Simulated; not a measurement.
`F/C=C(/F)C(F)=C(F)F`, relaxed with RKS PBE-D4/def2-SVP in the Gaussian-basis code of the program from a rough embedded geometry. The force threshold is 0.03 eV/Å; the program also tests the step.

Total charge 0; spin multiplicity 1.

Start:

```xyz
10

F     1.095   -1.225   -1.233
C    -0.211   -1.379   -0.849
C    -0.870   -0.453   -0.140
F    -2.072   -0.710    0.216
C    -0.314    0.808    0.313
F    -1.195    1.821    0.339
C     0.971    1.056    0.712
F     1.908    0.057    0.760
F     1.312    2.325    1.073
H    -0.624   -2.299   -1.191
```

**Question.** How much energy does the relaxation release, and in how many steps? (Estimate.)

**Answer.** The program gave: 38.13 kJ/mol, in 5 steps, 1 of them rejected.

**Question.** Which bonds change most? (Best estimate.)

**Answer.** The program gave: C3–F4 from 1.280 to 1.350 Å; C7–F8 from 1.370 to 1.319 Å; C7–F9 from 1.363 to 1.319 Å; C2–H10 from 1.065 to 1.101 Å.

**Question.** Give the relaxed structure. (Estimate.)

**Answer.** Computed: 
```xyz
10

F     1.036   -1.158   -1.385
C    -0.185   -1.385   -0.888
C    -0.828   -0.467   -0.131
F    -2.092   -0.733    0.262
C    -0.316    0.826    0.301
F    -1.188    1.855    0.272
C     0.942    1.059    0.744
F     1.857    0.117    0.879
F     1.388    2.254    1.078
H    -0.614   -2.369   -1.133
```
